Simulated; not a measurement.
Values are calculated unless marked as measured or tabulated.
All-electron atom: Md in [Rn] 5f13 7s2.

Code: a radial shooting solver on a logarithmic mesh with Libxc functionals. Model: non-relativistic Kohn-Sham, PBE, spin-polarised, spherical densities, point nucleus; open shells are filled with parallel spins first (spin-orbit coupling, left out, can overturn this in heavy ions); relativity is left out, which matters for an element this heavy.

Energy parts (eV):
part                       energy
total                  -871742.68
kinetic                 871582.28
electron-nucleus      -2069224.57
Hartree                 339732.44
exchange-correlation    -13832.83

Orbitals (lengths in bohr, moments of r in powers of bohr; r(max) is where P^2 peaks):
orbital  occ.  eigenvalue (eV)      <r>    r(max)
1s up       1        -121941.5  0.01496  0.009938
1s down     1        -121941.5  0.01496  0.009938
2s up       1        -21546.22  0.06240   0.05363
2s down     1        -21546.21  0.06240   0.05363
2p up       3        -20912.74  0.05256   0.04146
2p down     3        -20912.73  0.05256   0.04146
3s up       1        -5589.562   0.1542    0.1441
3s down     1        -5589.352   0.1542    0.1441
3p up       3        -5273.065   0.1459    0.1347
3p down     3        -5272.871   0.1459    0.1347
3d up       5        -4681.618   0.1259    0.1046
3d down     5        -4681.474   0.1259    0.1046
4s up       1        -1471.362   0.3236    0.3105
4s down     1        -1471.283   0.3236    0.3105
4p up       3        -1320.285   0.3215    0.3063
4p down     3        -1320.201   0.3215    0.3063
4d up       5        -1037.250   0.3145    0.2926
4d down     5        -1037.150   0.3145    0.2926
4f up       7        -641.0772   0.2954    0.2437
4f down     7        -640.9178   0.2953    0.2437
5s up       1        -318.1746   0.6523    0.6229
5s down     1        -317.5517   0.6521    0.6228
5p up       3        -256.1939   0.6746    0.6372
5p down     3        -255.5556   0.6744    0.6370
5d up       5        -145.8908   0.7341    0.6712
5d down     5        -145.2276   0.7340    0.6710
6s up       1         -39.9958    1.502     1.348
6s down     1         -39.6457    1.506     1.350
6p up       3         -23.4250    1.707     1.481
6p down     3         -23.1595    1.713     1.484
5f up       7         -15.2063   0.9951    0.7740
5f down     6         -14.5895   0.9986    0.7739
7s up       1          -3.3730    4.585     3.936
7s down     1          -3.3532    4.600     3.950

The highest occupied level is 7s down at -3.353 eV. The density falls to 0.001 e/bohr^3 at r = 5.40 bohr.

Cost: the calculation behind this took 0.29 s (wall time) on one thread (processor not recorded).
